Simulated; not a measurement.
C₇H₈O, triplet, geometry from GFN2-xTB (a higher spin typed on purpose: for a closed-shell molecule this is an excited state). Base run: SVWN5/STO-3G.

The program was given this input:
Input:
```yaml
crystal:
  periodic: [false, false, false]
  atoms:
    - {symbol: C, position_ang: [-2.82886691, 0.11365998, 0.41084630]}
    - {symbol: C, position_ang: [-1.36084943, 0.08196016, 0.24103019]}
    - {symbol: C, position_ang: [-0.47524385, 0.68309352, 1.12500116]}
    - {symbol: C, position_ang: [0.88163698, 0.63730515, 0.94181897]}
    - {symbol: C, position_ang: [1.41781904, -0.08979791, -0.25812852]}
    - {symbol: O, position_ang: [2.75994491, -0.14696017, -0.45819888]}
    - {symbol: C, position_ang: [0.54333867, -0.69511269, -1.14965421]}
    - {symbol: C, position_ang: [-0.81243319, -0.64286232, -0.95628549]}
    - {symbol: H, position_ang: [-3.22651680, -0.90388393, 0.47087693]}
    - {symbol: H, position_ang: [-3.11907885, 0.66090837, 1.30475859]}
    - {symbol: H, position_ang: [-3.30224152, 0.57673260, -0.46013301]}
    - {symbol: H, position_ang: [-0.87348754, 1.20425276, 1.98620988]}
    - {symbol: H, position_ang: [1.57899501, 1.10002326, 1.62097482]}
    - {symbol: H, position_ang: [3.21478773, 0.32271562, 0.25174725]}
    - {symbol: H, position_ang: [0.96156029, -1.20965675, -2.00196752]}
    - {symbol: H, position_ang: [-1.50598552, -1.10488583, -1.63464623]}
basis:
  gaussian:
    orbitals: STO-3G
hamiltonian:
  xc: {name: SVWN5}
magnetization: {spin_polarized: true, initial_magnetization: 2}
```

The base run was repeated with changes; each row names its change, and settings that it needs were set with it.

```
change                                                           ΔE vs base (eV)   <S^2>
---------------------------------------------------------------  ---------------  ------
base                                                                        0.00   2.011
charge = 0; multiplicity = 1                                                 ___     ___
charge = 1; multiplicity = 2                                                2.02   0.752
charge = 0; multiplicity = 5                                                5.69   6.003
charge = 2; multiplicity = 3                                               16.07   2.003
charge = 0; multiplicity = 7                                                 ___     ___
charge = 0; multiplicity = 7; reference = restricted open-shell            15.42  12.000
charge = -1; multiplicity = 2                                               1.42   0.753
reference = restricted open-shell                                           0.05   2.000
charge = 1; multiplicity = 4                                                 ___     ___
```

Some entries are withheld; supply them.


- charge = 0; multiplicity = 1, ΔE vs base (eV): -3.68
- charge = 0; multiplicity = 1, <S^2>: 0.000
- charge = 0; multiplicity = 7, ΔE vs base (eV): 15.36
- charge = 0; multiplicity = 7, <S^2>: 12.007
- charge = 1; multiplicity = 4, ΔE vs base (eV): 7.10
- charge = 1; multiplicity = 4, <S^2>: 3.753

All states are at the same geometry, so the differences are vertical. Another spin state of an ion may lie lower. Anions depend strongly on diffuse functions, and one that lies above the neutral species isn't bound at this level. A row whose <S^2> is well above S(S+1) is a mixture of spin states.
